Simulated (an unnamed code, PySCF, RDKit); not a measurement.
The same groups moved round the core (quinoline silyl+boryl). Gas-phase values, no solvent. One relaxed conformer stands for each flexible species; it need not be the lowest. Strings in code marks are SMILES.

Quantity: electronic energy of isomers of C9H10BNSi relative to `Bc1cc([SiH3])c2ncccc2c1`, in kJ/mol. The restricted reference of `Bc1c([SiH3])ccc2cccnc12`, `Bc1c([SiH3])ccc2ncccc12`, `Bc1cc([SiH3])c2ccccc2n1`, `Bc1cc([SiH3])c2ncccc2c1`, `Bc1cc([SiH3])cc2cccnc12`, `Bc1cc([SiH3])cc2ncccc12`, `Bc1cc2ncccc2cc1[SiH3]`, `Bc1ccc([SiH3])c2cccnc12` and `Bc1ccc([SiH3])c2ncccc12` is unstable towards unrestricted orbitals. Force-field values (RDKit) are differences of steric energies, which aren't made for comparing isomers with other bonds.

Level 1: PBE-D3(BJ)/def2-TZVP // PBE-D3(BJ)/def2-SVP (PySCF)
Level 2: frozen-core MP2/cc-pVDZ // PBE-D3(BJ)/def2-SVP (unnamed code)
Level 3: PBE/6-31G* // PBE-D3(BJ)/def2-SVP (PySCF)
Level 4: UFF, relaxed from the DFT geometry (RDKit)

```json
[
 {"species": "`Bc1c([SiH3])ccc2ncccc12`", "level 1": "17.32", "level 2": "21.99", "level 3": "21.70", "level 4": "35.35"},
 {"species": "`Bc1cc2ncccc2cc1[SiH3]`", "level 1": "13.10", "level 2": "15.53", "level 3": "16.31", "level 4": "10.31"},
 {"species": "`Bc1ccc([SiH3])c2ncccc12`", "level 1": "1.08", "level 2": "-1.50", "level 3": "1.47", "level 4": "18.48"},
 {"species": "`Bc1cc([SiH3])cc2ncccc12`", "level 1": "11.33", "level 2": "12.69", "level 3": "13.48", "level 4": "12.58"},
 {"species": "`Bc1c([SiH3])ccc2cccnc12`", "level 1": "23.48", "level 2": "26.52", "level 3": "26.61", "level 4": "19.07"},
 {"species": "`Bc1cc([SiH3])c2ccccc2n1`", "level 1": "27.20", "level 2": "28.15", "level 3": "32.08", "level 4": "5.15"},
 {"species": "`Bc1cc([SiH3])cc2cccnc12`", "level 1": "17.47", "level 2": "18.64", "level 3": "18.81", "level 4": "0.99"},
 {"species": "`Bc1ccc([SiH3])c2cccnc12`", "level 1": "18.72", "level 2": "19.21", "level 3": "22.28", "level 4": "14.85"}
]
```
